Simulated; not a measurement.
Computed with an electronic-structure code on PBE0-D4/def2-TZVP structures; ΔE is electronic, products minus reactants. CCSD(T)/CBS is the MP2 limit (def2-TZVPP, def2-QZVPP) plus CCSD(T) − MP2 in def2-TZVPP, frozen cores. This one scheme is used for every species. DFT in def2-TZVPP. B3LYP here is the variant with VWN-RPA as its local correlation; programs differ in this. For Ge outer-core shells are correlated without core-valence functions, which leaves a few kJ/mol of doubt a bond. Scalar relativity is left out up to krypton. Each species was taken in one conformer, which may not be the lowest.

`[BH2][GeH2][O]C` → BH₃ + `C[O][GeH]`  (germylene formation by 1,1-elimination)

| level | ΔE (kcal/mol) | difference from CCSD(T)/CBS |
| --- | --- | --- |
| PBE-D4 | 20.5 | -1.3 |
| r2SCAN-D4 | 24.0 | 2.2 |
| PBE0-D4 | 23.9 | 2.1 |
| B3LYP-D4 | 16.8 | -5.0 |
| ωB97X-V | 23.2 | 1.4 |
| ωB97M-V | 19.4 | -2.4 |
| B2PLYP | 18.3 | -3.5 |
| PBE | 19.2 | -2.6 |
| r2SCAN | 23.7 | 1.9 |
| PBE0 | 22.8 | 1.0 |
| B3LYP | 14.8 | -7.0 |
| HF/def2-TZVPP | 17.9 | -3.9 |
| MP2/def2-TZVPP | 24.7 | 2.9 |
| SCS-MP2/def2-TZVPP | 22.0 | 0.2 |
| CCSD/def2-TZVPP | 23.0 | 1.2 |
| CCSD(T)/def2-TZVPP | 23.2 | 1.4 |
| HF/def2-QZVPP | 17.5 | -4.3 |
| MP2/def2-QZVPP | 23.7 | 1.9 |
| SCS-MP2/def2-QZVPP | 21.3 | -0.5 |
| HF/CBS(def2) | 17.4 | -4.4 |
| MP2/CBS(def2) | 23.2 | 1.4 |
| CCSD/CBS(def2) | 21.6 | -0.2 |
| CCSD(T)/CBS | 21.8 | 0 |

Largest T1 diagnostic among the species: 0.016.

The D4 term adds +2.0 kcal/mol with B3LYP and +1.1 kcal/mol with PBE0; it sums over pairs of atoms, weighted by their polarisabilities, and B3LYP, whose exchange is more repulsive, gets the larger term. In def2-TZVPP, CCSD(T) changes the Hartree–Fock value by +5.3 kcal/mol (the triples alone add +0.2 kcal/mol) and MP2 changes it by +6.8 kcal/mol. From PBE to PBE0 (25 % exact exchange), in def2-TZVPP and without D4, ΔE moves by +3.6 kcal/mol.

CCSD(T)/CBS has its own doubt, a few kJ/mol and more with outer-core shells, so smaller differences from it don't rank the levels.

Wall times of runs on species here (4 to 11 atoms): PBE-D4/def2-TZVPP single point (3 runs), 0.65 to 2.7 s each on 2 to 4 threads; B3LYP-D4/def2-TZVPP single point (3 runs), 0.55 to 4.4 s each on 2 to 4 threads; B97M-V/def2-TZVPP single point (2 runs), 1.1 to 8 s each on 2 threads; wB97M-V/def2-TZVPP single point (3 runs), 1.5 to 12 s each on 2 to 4 threads; MP2/def2-QZVPP single point (2 runs), 16 to 31 s each on 2 to 4 threads; CCSD(T)/def2-TZVPP single point (3 runs), 0.85 s to 2.8 min each on 2 to 4 threads. The processor was Arm Neoverse V1 (where recorded). Some hosts were shared, and the program was a development build.
